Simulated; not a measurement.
`Cl[BH][ZnH]` + CH₃OH → `CO[BH][ZnH]` + HCl at 400 K and 1 bar (ligand exchange at a B–Cl bond).

Isolated molecules relaxed with PBE0-D4/def2-TZVP; ΔE leaves out vibrations. CCSD(T)/CBS is the MP2 limit (def2-TZVPP, def2-QZVPP) plus CCSD(T) − MP2 in def2-TZVPP, frozen cores. This one scheme is used for every species. Scalar relativity is left out up to krypton. Each species was taken in one conformer, which may not be the lowest.

```json
{"species": "`Cl[BH][ZnH]`", "CCSD(T)/CBS energy (Eh)": "-2264.14522", "H − E (kJ/mol)": "72.3", "S (J/(mol·K))": "319.6"}
{"species": "CH₃OH", "CCSD(T)/CBS energy (Eh)": "-115.61712", "H − E (kJ/mol)": "151.2", "S (J/(mol·K))": "252.6"}
{"species": "`CO[BH][ZnH]`", "CCSD(T)/CBS energy (Eh)": "-1919.39909", "H − E (kJ/mol)": "189.3", "S (J/(mol·K))": "353.5"}
{"species": "HCl", "CCSD(T)/CBS energy (Eh)": "-460.38127", "H − E (kJ/mol)": "29.6", "S (J/(mol·K))": "195.4"}
```

H − E and S are ideal-gas, rigid-rotor, harmonic terms from PBE0-D4/def2-TZVP, for one conformer and one mirror image of each species. 1 Eh = 2625.50 kJ/mol, R = 8.31446 J/(mol·K).

By hand: ΔE, ΔH, ΔS and ΔG.

ΔE = (-1919.39909) + (-460.38127) − (-2264.14522) − (-115.61712) = -0.01802 Eh = -47.3 kJ/mol. Δ(H − E) = 189.3 + 29.6 − 72.3 − 151.2 = -4.6, so ΔH = -51.9 kJ/mol. ΔS = 353.5 + 195.4 − 319.6 − 252.6 = -23.3 J/(mol·K). ΔG = -51.9 − 400 × (-23.3)/1000 = -42.6 kJ/mol.

By hand: the equilibrium constant, and the temperature at which ΔG would vanish if ΔH and ΔS stayed fixed.

log₁₀ K = −ΔG/(RT ln 10) = 5.6. ΔG = 0 at ΔH/ΔS = 2227 K.

ΔH outweighs TΔS. A doubt of 5 kJ/mol in ΔE shifts log₁₀ K by 0.7 here. Other conformers and mirror images would add mixing entropy, several J/(mol·K) or more a flexible species. These are equilibria of isolated gas molecules and say nothing of rates. Largest T1 diagnostic: 0.016 (customary marks: 0.02 for closed shells, 0.045 for open ones).

Wall times of runs on species here (2 to 9 atoms): PBE0-D4/def2-TZVPP single point (4 runs), 0.2 to 2.5 s each on 2 to 4 threads; CCSD(T)/def2-TZVPP single point (2 runs), 0.25 to 6.5 s each on 2 threads; PBE0-D4/def2-TZVP relaxation (4 runs), 0.65 to 32 s each on 2 to 4 threads; PBE0-D4/def2-TZVP vibrational analysis (4 runs), 1.5 to 85 s each on 2 to 4 threads; CCSD(T)/def2-QZVPP single point (2 runs), 0.95 to 87 s each on 2 threads. They ran on Arm Neoverse V1 or Arm Neoverse V2 (where recorded). Some hosts were shared, so the times are rough. The program was a development build.
